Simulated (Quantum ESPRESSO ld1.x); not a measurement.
Values are calculated unless marked as measured or tabulated.
Task: All-electron atom: Cf LXIII in [Kr] (the NIST ground configuration). Code: ld1.x of Quantum ESPRESSO 7.5. Model: scalar-relativistic Kohn-Sham, revPBE, spin-unpolarised, spherical densities, point nucleus. Some entries of the table are withheld. Estimate them.

orbital,occ.,eigenvalue (eV),<1/r> (bohr^-1)
1s,2,-139578,(1)
2s,2,(2),32.79
2p,6,(3),26.23
3s,2,-10276.6,12.17
3p,6,-8904.37,10.36
3d,10,-7880.84,9.536
4s,2,-4913.99,(4)
4p,6,-4407.35,5.197

Result: 
(1) 1s <1/r> (bohr^-1): 139.0
(2) 2s eigenvalue (eV): -29756.0
(3) 2p eigenvalue (eV): -24791.4
(4) 4s <1/r> (bohr^-1): 5.872

The run behind this took 0.7 s of wall time on one thread of Intel Xeon at 2.6 GHz. The host was shared with other jobs, which can slow a run.
